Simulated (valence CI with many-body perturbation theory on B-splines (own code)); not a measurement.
Bk⁷⁴⁺ in three bases

Computed by valence CI with perturbative core correlation (CI+MBPT): five valence electrons over a frozen Dirac-Fock core [Ar], radial functions for each j: 7 s, 7 p, 8 d, 6 f, 4 g, 1 h, with the one-electron correlation potential Σ1, the two-electron term Σ2, the three-electron term Σ3, Breit, model QED; selected CI, second order for the rest, scaled by the run's own slope (own B-spline code, finite nucleus).

The last digits are not significant, and no measured levels were compared; by estimate large intervals hold to a few tenths of a per cent, small ones and those within an open d or f shell to about a per cent. The list stops below the first excitations out of the core. Only levels of the ground parity were solved; by the run's estimate the other parity begins above the list, which can be wrong where configurations are misplaced.

The reference run has the lowest level (3d3/2^4 3d5/2) J=5/2 and an ionisation energy of 9421.55 eV. Its largest variational space holds 19998 state functions.

Levels are named by their leading jj configuration (3d3/2^4 stands for four electrons in 3d with j = 3/2), which in mixed levels can hold well under half, so a name can repeat and another be missing. Letters in brackets count levels of one name in rising energy.

Changed runs:
A. basis 6 s, 6 p, 5 d, 5 f, 1 g
B. basis 5 s, 5 p, 4 d, 4 f

Excitation energies of the reference run in cm⁻¹, and shifts in cm⁻¹:

```json
{"Level": "(3d3/2^3 3d5/2^2) J=5/2 [a]", "Reference": "1916590", "A": "-279", "B": "-628"}
{"Level": "(3d3/2^3 3d5/2^2) J=11/2", "Reference": "2031610", "A": "+42", "B": "+209"}
{"Level": "(3d3/2^3 3d5/2^2) J=7/2 [a]", "Reference": "2032960", "A": "-87", "B": "+127"}
{"Level": "(3d3/2^3 3d5/2^2) J=3/2 [a]", "Reference": "2067150", "A": "-127", "B": "+45"}
{"Level": "(3d3/2^3 3d5/2^2) J=9/2", "Reference": "2111320", "A": "+5.1", "B": "+624"}
{"Level": "(3d3/2^3 3d5/2^2) J=5/2 [b]", "Reference": "2166530", "A": "+29", "B": "+956"}
{"Level": "(3d3/2^3 3d5/2^2) J=7/2 [b]", "Reference": "2210800", "A": "+59", "B": "+995"}
{"Level": "(3d3/2^3 3d5/2^2) J=1/2", "Reference": "2238370", "A": "-14", "B": "+1062"}
{"Level": "(3d3/2^3 3d5/2^2) J=3/2 [b]", "Reference": "2447870", "A": "+161", "B": "+1595"}
{"Level": "Ionisation energy (eV)", "Reference": "9421.55", "A": "-0.10", "B": "-0.21"}
```

Run times: 3 timed runs behind this took 15 to 29 s of wall time each, on one thread of Arm Neoverse V2. The hosts were shared with other jobs.
